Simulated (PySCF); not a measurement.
Electron correlation in Es (einsteinium, neutral)

[Rn] 5f11 7s2, one real determinant. All numbers are calculated (PySCF 2.14, scalar relativity by spin-free X2C-1e, in cc-pVDZ-X2C). Frozen: [Kr] 4d10 4f14; 39 electrons correlated.

MP2 pair energies summed by pair of shells (mhartree):

| pair | energy | share (%) |
| --- | --- | --- |
| 5f-5f | -299.85 | 24.7 |
| 5f-6p | -265.78 | 21.9 |
| 5d-5f | -180.35 | 14.9 |
| 6p-6p | -96.73 | 8.0 |
| 5d-5d | -62.75 | 5.2 |
| 5d-6p | -60.38 | 5.0 |
| 5f-6s | -45.67 | 3.8 |
| 6p-7s | -30.47 | 2.5 |
| 5f-7s | -26.17 | 2.2 |
| 5p-5d | -25.48 | 2.1 |
| 6s-6p | -22.84 | 1.9 |
| 5p-5f | -22.59 | 1.9 |
| 5d-6s | -22.42 | 1.8 |
| 7s-7s | -16.53 | 1.4 |
| 5p-5p | -6.07 | 0.5 |
| 5p-6p | -5.83 | 0.5 |
| 5s-5d | -4.14 | 0.3 |
| 6s-6s | -3.99 | 0.3 |
| 5p-6s | -3.28 | 0.3 |
| 5s-5f | -3.16 | 0.3 |
| 5d-7s | -2.80 | 0.2 |
| 5s-5p | -2.42 | 0.2 |
| 6s-7s | -1.20 | 0.1 |
| 5s-6p | -0.45 | 0.0 |
| 5s-5s | -0.43 | 0.0 |
| 5p-7s | -0.21 | 0.0 |
| 5s-6s | -0.18 | 0.0 |
| 5s-7s | -0.01 | 0.0 |

Total MP2 correlation energy: -1212.2 mhartree.

Same-spin part -466.69 and opposite-spin part -745.48 mhartree; SCS-MP2 scales them by 1/3 and 6/5 to -1050.1 mhartree.

The reference is one real determinant that mixes LS terms of this configuration.

This basis was not built for core-valence correlation, so the inner-shell part is incomplete.

Time and hardware: the PySCF run behind this took 1.6 s on one thread of Arm Neoverse V1. The host was shared with other jobs, which can slow a run. Work shared with other runs, such as the integrals, isn't counted.
